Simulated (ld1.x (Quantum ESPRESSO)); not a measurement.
What the settings do to the ultrasoft potential of titanium

Base potential:

```json
{"Element": "titanium", "Generator": "ld1.x (Quantum ESPRESSO) 7.5", "Type": "ultrasoft", "Functional": "PBE", "Relativity": "scalar-relativistic", "Frozen core": "[Ar]", "Valence charge": "4", "Reference configuration": "3d2 4s2 4p0", "Partial waves": "4s (bound): rcut 2.60, rcutus 2.80 bohr; 4s channel at 2.25 Ry: rcut 2.60, rcutus 2.80 bohr; 4p (bound, empty): rcut 3.50, rcutus 3.95 bohr; 4p channel at 2.6 Ry: rcut 3.50, rcutus 3.95 bohr; 3d (bound): rcut 1.40, rcutus 1.95 bohr; 3d channel at 0.7 Ry: rcut 1.40, rcutus 1.95 bohr", "Local potential": "all-electron potential smoothed inside 2.65 bohr (lloc = -1)", "Core correction": "a·sin(br)/r model core, default radius (core density twice the valence density)", "Augmentation charge": "built from norm-conserving waves at rcut, not smoothed further"}
```

All-electron outer shells of the reference configuration (PBE, scalar-relativistic, ld1.x):

```json
{"shell": "3s", "level (eV)": "-62.63", "outermost node (bohr)": "0.40", "outermost maximum (bohr)": "0.87"}
{"shell": "3p", "level (eV)": "-38.86", "outermost node (bohr)": "0.37", "outermost maximum (bohr)": "0.90"}
{"shell": "4s", "level (eV)": "-4.47", "outermost node (bohr)": "1.24", "outermost maximum (bohr)": "2.92"}
{"shell": "3d", "level (eV)": "-4.26", "outermost node (bohr)": "–", "outermost maximum (bohr)": "0.98"}
{"shell": "4p", "level (eV)": "-1.47", "outermost node (bohr)": "1.39", "outermost maximum (bohr)": "3.80"}
```

Cutoffs, loose and tight: the cutoffs (Ry, on a coarse ladder) from which the occupation-weighted sum of valence levels, in a spherical-Bessel basis at the reference potential, stays within 10 and 1 mRy of its value at 400 Ry. They do not see the model core or the augmentation charge, which bear on the density cutoff. Test errors are all-electron minus pseudo excitation energies from the reference, over the configurations 3d2 4s1 4p0; 3d2 4s0 4p0; 3d1 4s0 4p0; 3d1 4s2 4p1; 3d1 4s2 4p0; 3d2.5 4s1.5 4p0; 3d3 4s1 4p0. A dash means not determined; rows that change the core or the reference have their own tests. The largest error is taken over the tests solved by every variant that gives reliable tests at all: 3d1 4s0 4p0; 3d1 4s2 4p0; 3d1 4s2 4p1; 3d2 4s0 4p0; 3d2 4s1 4p0.

Cutoffs are not given where the Bessel-basis levels miss the radial ones by over 6 mRy, ghosts where they miss by over 20 mRy; a channel whose overlap is not positive is not tested.

```csv
change,outcome,bound ghosts,largest test error (meV)
base,generated,not determined,-447
"waves 3d (bound): rcut 1.40, rcutus 2.12 bohr; 3d channel at 0.7 Ry: rcut 1.40, rcutus 2.12 bohr",generated,not determined,-448
functional LDA (PZ),generated,not determined,-455
reference 3d2 4s1.75 4p0.25,generated,not determined,test run stopped at test 1 of 7 (negative rho)
local potential all-electron potential smoothed inside 2.25 bohr (lloc = -1),generated,not determined,-433
```

Question: What comes out with this change to the base: waves 4s (bound): rcut 1.60, rcutus 1.70 bohr; 4s channel at 2.25 Ry: rcut 1.60, rcutus 1.70 bohr?

Answer: outcome: failed: run_pseudo: Errors in PS-KS equation. Cause: the pseudo-atom solver did not find the valence states with the expected number of nodes, which is the usual sign of a ghost state.

Question: What comes out with this change to the base: core [Ne], valence charge 12; reference 3s2 3p6 3d3 4s1 4p0; waves now 3s (bound): rcut 1.40, rcutus 1.50 bohr; 4s (bound): rcut 1.40, rcutus 1.50 bohr; 3p (bound): rcut 1.50, rcutus 1.75 bohr; 4p (bound): rcut 1.50, rcutus 1.75 bohr; 3d (bound): rcut 1.45, rcutus 1.75 bohr; 3d channel at 0.7 Ry: rcut 1.45, rcutus 1.75 bohr; local potential all-electron potential smoothed inside 1.15 bohr (lloc = -2); core correction Bessel-smoothed model core inside 1.50 bohr?

Answer: outcome: generated, overlap not positive; bound ghosts: not determined (overlap not positive); largest test error (meV): -1597 over the solved tests; test run stopped at test 3 of 7 (negative rho). A file whose overlap is not positive is unfit for use, and its test errors describe a broken file.

Cost: 7 timed runs behind this (1 unconverged or failed) lasted 0.48 to 2.2 s of wall time each (median 1.4 s), on one thread (processor not recorded).
